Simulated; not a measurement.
Ru(C5H4Me)(CO)2(SiH3) (C₈H₁₀O₂RuSi), relaxed as a singlet with RKS PBE0-D4/def2-SVP, starting from the GFN2-xTB geometry. Force threshold 0.03 eV/Å.

In the def2 sets Ru takes a core potential; there is no spin–orbit coupling. The relaxation made no stability test and no search for a lower SCF solution.

Start:

Cartesian coordinates in Å:
```
Ru -0.498 -0.210 0.517
C 0.599 -0.205 -1.481
C 1.076 -1.322 -2.359
C -0.606 0.513 -1.625
C -0.581 1.630 -0.732
C 0.675 1.627 -0.077
C 1.378 0.462 -0.480
H 1.759 -1.981 -1.826
H 1.608 -0.904 -3.217
H 0.241 -1.912 -2.733
H -1.360 0.332 -2.380
H -1.272 2.465 -0.761
H 1.073 2.426 0.536
H 2.428 0.267 -0.287
C -0.048 -1.914 1.078
O 0.251 -2.991 1.352
C -2.287 -0.577 0.810
O -3.406 -0.816 0.924
Si -0.320 0.579 2.762
H -0.855 1.957 2.902
H 1.094 0.717 3.186
H -0.949 -0.144 3.889
```

```csv
step,energy (eV),largest force component (eV/Å),SCF passes
1,-22986.7053,0.695,20
2,-22986.8839,0.637,23
3,-22986.9082,0.135,24
4,-22986.9122,0.051,24
5,-22986.9137,0.069,23
6,-22986.9141,0.059,24
7,-22986.9148,0.026,23
```

Force components are those of the run's own axes.

End:

| atom | x (Å) | y (Å) | z (Å) |
| --- | --- | --- | --- |
| Ru1 | -0.494 | -0.192 | 0.442 |
| C2 | 0.636 | -0.159 | -1.540 |
| C3 | 1.089 | -1.340 | -2.333 |
| C4 | -0.584 | 0.551 | -1.697 |
| C5 | -0.582 | 1.673 | -0.802 |
| C6 | 0.655 | 1.666 | -0.099 |
| C7 | 1.397 | 0.528 | -0.529 |
| H8 | 1.728 | -2.005 | -1.735 |
| H9 | 1.673 | -1.009 | -3.207 |
| H10 | 0.236 | -1.925 | -2.700 |
| H11 | -1.381 | 0.293 | -2.394 |
| H12 | -1.370 | 2.418 | -0.702 |
| H13 | 0.980 | 2.403 | 0.635 |
| H14 | 2.394 | 0.251 | -0.188 |
| C15 | -0.031 | -1.875 | 1.068 |
| O16 | 0.289 | -2.917 | 1.431 |
| C17 | -2.285 | -0.482 | 0.833 |
| O18 | -3.403 | -0.642 | 1.044 |
| Si19 | -0.286 | 0.542 | 2.711 |
| H20 | -0.890 | 1.905 | 2.914 |
| H21 | 1.156 | 0.667 | 3.116 |
| H22 | -0.928 | -0.351 | 3.732 |

By distances, no bond broke or formed. The bond that changes most is Si19–H22, from 1.48 to 1.50 Å (atoms count from 1).

No frequencies were taken in this run, so the end may be a saddle point.

Run time 61 s (4 threads of Arm Neoverse V2 on a shared host), peak host memory 1.1 GiB.
